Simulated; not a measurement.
One group Y is varied and pulled off as a radical: adamantane-like cage (HSn)3(YSn)S6. All species are isolated molecules in the gas phase. Each species was relaxed from one start; no search for lower structures was made at this level. In the def2 sets, heavy atoms carry core potentials. Strings in code marks are SMILES.

These are B3LYP-D3(BJ)/def2-SVP // PBE0-D3(BJ)/def2-SVP values and carry that method's errors. B3LYP has the VWN-RPA correlation part, as in Gaussian.

| species | HOMO–LUMO gap (eV) | HOMO (eV) |
|---|---|---|
| Y = methyl (adamantane-like cage (HSn)3(methylSn)S6) | 5.00 | -7.06 |
| Y = n-butyl (adamantane-like cage (HSn)3(n-butylSn)S6) | 4.99 | -7.02 |
| Y = vinyl (adamantane-like cage (HSn)3(vinylSn)S6) | 4.97 | -7.07 |
| Y = benzyl | 4.57 | -6.66 |
